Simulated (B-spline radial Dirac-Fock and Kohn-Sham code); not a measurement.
## K-line shifts caused by a second vacancy in Cf⁺

System: californium as Cf⁺, configuration [Rn] 5f10 7p1 (not the ground configuration).

Calculated with a radial B-spline solver, using relaxed Dirac-Fock hole states (ΔSCF) with Breit and QED corrections and a finite nucleus. Each two-hole energy is an average over J within one jj subconfiguration, not an observable level; in light atoms, where LS coupling holds, the j-resolved values are not observed lines, and for a K spectator the Kα1 hypersatellite is nearly forbidden. No correlation.

Lines without a spectator: Kα2 (K-L2) 109827.5 eV, Kα1 (K-L3) 115029.7 eV, Kβ3 (K-M2) 128581.1 eV, Kβ1 (K-M3) 129809.3 eV. Shifts in eV with one spectator hole (a dash: not computed, or left out as unreliable):

```
spectator hole      Kα2      Kα1      Kβ3      Kβ1
        K (1s)  +1576.2  +1807.3  +2076.5  +2132.5
    L2 (2p1/2)   +231.7   +346.9        –   +576.8
    L3 (2p3/2)   +115.8   +149.0   +330.6        –
    M2 (3p1/2)        –    +61.4    +99.7   +120.2
    M3 (3p3/2)   +20.49        –    +64.2    +68.9
    M4 (3d3/2)    +5.49    +3.90        –        –
    M5 (3d5/2)    -1.04    +5.39        –        –
```
